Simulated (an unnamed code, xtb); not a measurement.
## C3H5Al: which of two isomers lies lower

Structure I: `CC#[C][AlH2]`, a singlet. Structure II: `C1=[CH][AlH][CH2]1`, a singlet. Both are isolated molecules in the gas phase, relaxed with B3LYP-D3(BJ)/def2-SVP.

I (Å):

```xyz
9

C    -0.2111   -0.2753    0.2286
C     0.0000   -1.2479    1.2911
C    -0.3874    0.5437   -0.6657
Al   -0.6638    1.8138   -2.0540
H    -0.8086    1.3145   -3.5483
H    -0.3892   -2.2402    1.0094
H    -0.7455    3.3529   -1.6963
H     1.0747   -1.3595    1.5115
H    -0.5014   -0.9369    2.2225
```

II (Å):

```xyz
9

C    -0.8933   -0.5525    0.8165
C    -1.8796   -0.3049   -0.0864
C     0.4147    0.1986    0.5624
Al   -0.6466    0.8819   -0.9708
H    -0.9989   -1.2372    1.6762
H    -2.8656   -0.7722   -0.0276
H    -0.5443    1.8551   -2.2219
H     0.6942    0.8711    1.3921
H     1.2729   -0.4746    0.3923
```

Estimate which is lower in electronic energy at CCSD(T)/def2-TZVP, and by roughly how much.

The CCSD(T)/def2-TZVP calculation puts structure II lower, by 2.9 kcal/mol.

Level by level:

```csv
level,geometry,E(II) − E(I) (kcal/mol),departure from the last row (kcal/mol),"job, with rough time for the two"
GFN2-xTB,GFN2-xTB,+13.0,+15.9,optimisation
HF/STO-3G,GFN2-xTB,+1.4,+4.3,"single point, 0.6 s"
r2SCAN-D4/def2-SVP,GFN2-xTB,−7.0,−4.1,"single point, 4.2 s"
B3LYP-D3(BJ)/def2-SVP,B3LYP-D3(BJ)/def2-SVP,−3.4,−0.5,"optimisation, 39 s"
HF/def2-TZVP,B3LYP-D3(BJ)/def2-SVP,+3.3,+6.2,part of the CCSD(T) run
MP2/def2-TZVP,B3LYP-D3(BJ)/def2-SVP,−2.2,+0.6,part of the CCSD(T) run
CCSD(T)/def2-TZVP,B3LYP-D3(BJ)/def2-SVP,−2.9,,"single point, 65 s"
```

As drawn, II has 1 C=C, 1 C–Al, 1 C–H in place of 1 C≡C, 1 Al–H. Structure I has no ring, II a 4-membered ring.

GFN2-xTB, HF/STO-3G, HF/def2-TZVP put the two in the other order. The largest departure from CCSD(T)/def2-TZVP is that of GFN2-xTB, 15.9 kcal/mol.

With harmonic frequencies from B3LYP-D3(BJ)/def2-SVP (ideal gas, rigid rotor, one conformer each, 298.15 K, 1 atm): on the last row, ΔE + ΔZPE = −0.2 kcal/mol. A mode under 50 cm⁻¹ makes harmonic enthalpies and free energies unreliable, so none is given.

The correlated steps freeze 8 core orbitals. Codes used: unnamed code, xtb 6.7.1; the last row on 2 threads of Intel(R) Xeon(R) Processor @ 2.50GHz (Skylake/Cascade Lake) on a shared host.
